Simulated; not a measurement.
Calculated with an electronic-structure code (gas phase, PBE0-D4/def2-TZVP geometries, no zero-point term in ΔE). CBS: MP2 limit from def2 TZ/QZ plus the TZ coupled-cluster correction, frozen cores. This one scheme is used for every species. DFT in def2-TZVPP. B3LYP here is the variant with VWN-RPA as its local correlation; programs differ in this. For Ga outer-core shells are correlated without core-valence functions, which leaves a few kJ/mol of doubt a bond. Scalar relativity is left out up to krypton. One conformer a species, not always the lowest.

`C[O][GaH][OH]` + H–F → `[OH][GaH][F]` + CH₃OH  (ligand exchange at a Ga–O bond)

```csv
level,ΔE (eV)
PBE-D4,-0.31
B3LYP-D4,-0.32
r2SCAN0-D4,-0.33
CAM-B3LYP-D4,-0.34
PBE0,-0.36
HF/def2-SVP,-0.48
HF/def2-TZVPP,-0.46
MP2/def2-TZVPP,-0.24
```

(1) What does CCSD(T)/CBS give? (Estimate.)

Largest T1 diagnostic among the species: 0.015.

Answers

(1) Computed: -0.25 eV. The listed levels differ from it by -0.06, -0.07, -0.08, -0.09, -0.11, -0.23, -0.21, 0.01 eV.

The D4 term adds +0.08 eV with B3LYP and +0.04 eV with PBE0; it sums over pairs of atoms, weighted by their polarisabilities, and B3LYP, whose exchange is more repulsive, gets the larger term. In def2-TZVPP, CCSD(T) changes the Hartree–Fock value by +0.19 eV (the triples alone add +0.03 eV) and MP2 changes it by +0.22 eV.

CCSD(T)/CBS has its own doubt, a few kJ/mol and more with outer-core shells, so smaller differences from it don't rank the levels.

Wall-clock times of runs on species here (2 to 9 atoms): CCSD(T)/def2-SVP single point (4 runs), 0.15 to 7 s each on 2 threads; PBE0-D4/def2-TZVP vibrational analysis (4 runs), 1.2 s to 2.4 min each on 2 threads, plus one NVIDIA H100 GPU for one of the runs. The processor was AMD EPYC 7R13 (where recorded). Some hosts and some GPUs were shared, so the times are rough. The program was a development build.
